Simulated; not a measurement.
Problem. Charge is removed step by step from the 5s1/2 level of neutral tellurium, starting from [Kr] 4d10 5s2 5p4. Method: Dirac Kohn-Sham, LDA (Slater exchange, Perdew-Wang correlation), spin-unpolarised, spherical densities, finite nucleus; open shells fill j = l - 1/2 first; Fermi nuclear charge, rms radius 4.7423 fm; computed with a radial shooting solver on a logarithmic mesh with Libxc functionals. At the starting occupation the eigenvalue is -15.220 eV. Estimate the energy to remove one whole electron from this level, the eigenvalue at the end, and how far E(n) bends from a straight line.

Solution. Delta-SCF 19.709 eV; final eigenvalue -24.383 eV; the deviation from the straight line is -1.147 eV at 0.5 electron removed, the largest on the grid computed. Slater's transition state (half an electron removed) gives 19.663 eV. Integrating minus the eigenvalue over the occupation (Janak's theorem) gives 19.709 eV. The mean slope of the eigenvalue, de/dn, is 9.16 eV per electron.

Cost: 5 timed runs behind this took 0.09 to 0.1 s of wall time each (median 0.09 s), on one thread (processor not recorded).
